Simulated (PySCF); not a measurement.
**Spin-rotation constants: `CC[P](CC)(CC)->[Ga]([CH3])([CH3])[CH3]`, C₉H₂₄GaP**

Cartesian coordinates in Å; atom numbers follow the order of the lines, from 1:
```xyz
35

Ga    0.0988   -0.0178   -2.0921
P     0.1205   -0.0323    0.5486
C    -1.3793    0.6370    1.3939
C    -2.6377   -0.0655    0.9033
C     0.3023   -1.7403    1.2325
C     0.3059   -1.8869    2.7482
C     1.4718    0.8979    1.4005
C     1.6239    2.2880    0.7951
H    -1.2691    0.5531    2.4784
H    -1.4292    1.6986    1.1360
H    -2.6479   -1.1091    1.2109
H    -3.5282    0.4173    1.3019
H    -2.6787   -0.0270   -0.1854
H     1.2375   -2.1238    0.8116
H    -0.5086   -2.3300    0.7947
H     1.1176   -1.3198    3.1970
H    -0.6341   -1.5514    3.1792
H     0.4403   -2.9342    3.0132
H     1.2653    0.9629    2.4724
H     2.3931    0.3271    1.2530
H     0.7443    2.8969    0.9947
H     2.4921    2.7961    1.2111
H     1.7492    2.2089   -0.2847
C     2.1153   -0.0381   -2.4062
H     2.5865    0.9473   -2.3364
H     2.3410   -0.4193   -3.4081
H     2.6335   -0.6973   -1.6999
C    -0.9313    1.7164   -2.4009
H    -0.8333    2.0408   -3.4428
H    -0.5656    2.5423   -1.7813
H    -2.0046    1.6143   -2.2071
C    -0.8583   -1.7939   -2.3976
H    -1.8426   -1.8558   -1.9223
H    -0.2696   -2.6465   -2.0425
H    -1.0209   -1.9557   -3.4690
```

Theory: GIAO PBE/def2-SVP magnetisability, rotational g tensor and spin-rotation constants, non-relativistic, gas phase in PySCF. Geometry: GFN2-xTB.

The calculation is non-relativistic, which matters for the atoms heavier than Zn.

(1) Give the nuclear spin-rotation constants along the inertial axes (H = +C I·J) beside the isotropic shieldings.

Answers

(1) Rotational constants 0.8100, 0.4942, 0.4540 GHz. A star marks the isotopologue with that one atom substituted, in its own axes.
```csv
atom,isotope,Caa (kHz),Cbb (kHz),Ccc (kHz),mean (kHz),σ (ppm)
Ga1,69Ga,1.439,0.812,0.734,0.995,1490.8
P2,31P,1.149,0.654,0.641,0.815,398.8
H9,1H,0.020,-0.057,-0.049,-0.029,30.0
H10,1H,-0.084,-0.037,-0.007,-0.043,29.8
H11,1H,-0.080,-0.031,-0.021,-0.044,30.8
H12,1H,-0.079,-0.050,-0.001,-0.043,30.4
H13,1H,0.013,-0.052,-0.049,-0.029,30.3
H14,1H,-0.087,-0.045,-0.001,-0.044,30.1
H15,1H,-0.089,0.010,-0.047,-0.042,29.8
H16,1H,-0.081,0.002,-0.052,-0.044,30.9
H17,1H,-0.075,-0.045,-0.011,-0.044,30.8
H18,1H,-0.082,-0.039,-0.011,-0.044,30.5
H19,1H,0.018,-0.053,-0.050,-0.029,30.0
H20,1H,-0.097,-0.046,0.005,-0.046,30.2
H21,1H,-0.095,-0.051,0.006,-0.047,30.8
H22,1H,-0.084,0.007,-0.050,-0.042,30.4
H23,1H,0.015,-0.050,-0.050,-0.028,30.1
H25,1H,-0.088,-0.004,-0.043,-0.045,31.7
H26,1H,-0.011,-0.055,-0.040,-0.035,31.7
H27,1H,-0.043,-0.057,-0.021,-0.040,31.8
H29,1H,0.009,-0.057,-0.049,-0.032,31.7
H30,1H,-0.069,-0.018,-0.042,-0.043,31.8
H31,1H,-0.084,-0.019,-0.031,-0.045,31.7
H33,1H,-0.069,-0.026,-0.035,-0.043,31.9
H34,1H,-0.076,-0.055,-0.003,-0.045,31.7
H35,1H,0.001,-0.048,-0.053,-0.033,31.7
C3,13C*,0.103,0.061,0.067,0.077,173.7
C4,13C*,0.093,0.059,0.057,0.070,182.3
C24,13C*,0.080,0.048,0.046,0.058,196.8
```
For the geometry as given, no vibrational averaging.

Timing: the PySCF run behind this (35 atoms in its input) took 2.2 min of wall time on one thread of Intel Xeon 6975P-C, with a peak memory of 1.4 GiB. The host was shared with other jobs.
